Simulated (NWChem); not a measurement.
|  | SMILES | formula | geometry optimised at |
|---|---|---|---|
| A | C(F)([SiH2]F)F | CH3F3Si | PBE0/def2-SVP |
| B | CN[SiH2]O | CH7NOSi | B3LYP/6-31G* (spherical d) |
| C | FC(F)(F)[SiH3] | CH3F3Si | PBE0/def2-SVP |
| D | C(N)[SiH2]O | CH7NOSi | B3LYP/6-31G* (spherical d) |

Q: Rank by dipole moment, lowest first, as NWChem gives it at PBE0/def2-SVP. Flexible species stand in one conformer each, which need not be the lowest.

A: D (1.26 D), C (1.94 D), B (2.22 D), A (2.70 D)
